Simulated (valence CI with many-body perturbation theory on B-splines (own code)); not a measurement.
Ra57+ in three bases

Computed by valence CI with perturbative core correlation (CI+MBPT): three valence electrons over a frozen Dirac-Fock core [Ar] 3d10, a basis of 9 s, 9 p, 8 d, 6 f, 3 g, 1 h functions for each j, with the one-electron correlation potential Σ1 (screened to all orders), the two-electron term Σ2, the three-electron term Σ3, Breit, model QED; selected single and double excitations, second order for the rest, scaled by the run's own slope (own B-spline code, finite nucleus).

No measured spectrum was set against this ion. As an estimate, large intervals hold to a few tenths of a per cent, small ones and those within an open d or f shell to about a per cent.

The reference run has the lowest level (4s^2 4p1/2) J=1/2 and an ionisation energy of 3763.68 eV. Its largest variational space holds 8666 state functions.

Levels are named by their leading jj configuration (3d3/2^4 stands for four electrons in 3d with j = 3/2), which in mixed levels can hold well under half, so a name can repeat and another be missing. Letters in brackets count levels of one name in rising energy.

Changed runs:
A. basis 6 s, 6 p, 5 d, 3 f, 1 g
B. basis 5 s, 5 p, 4 d, 2 f

Excitation energies of the reference run in cm⁻¹, and shifts in cm⁻¹:

```tsv
Level	Reference	A	B
(4s 4p1/2^2) J=1/2	1091510	-6.7	+40
(4s^2 4p3/2) J=3/2	2003250	-57	-139
(4s 4p1/2 4p3/2) J=3/2 [a]	2948930	-217	-725
(4s 4p1/2 4p3/2) J=5/2	3039180	-76	-182
(4s 4p1/2 4p3/2) J=3/2 [b]	3160740	+6.2	+161
(4s 4p1/2 4p3/2) J=1/2	3180080	+6.0	+180
(4s^2 4d3/2) J=3/2	3720650	+122	+843
(4s^2 4d5/2) J=5/2	4118930	+59	+592
(4p1/2^2 4p3/2) J=3/2	4246200	-66	-115
(4s 4p1/2 4d3/2) J=3/2 [a]	4581760	-170	-380
(4s 4p1/2 4d3/2) J=5/2	4665320	-45	+125
(4s 4p1/2 4d3/2) J=1/2	4799470	+76	+779
Ionisation energy (eV)	3763.68	-0.03	-0.10
```

Timing: 3 timed runs behind this took 24 to 35 s of wall time each, on one thread of Arm Neoverse V1. The hosts were shared, so the times are rough.
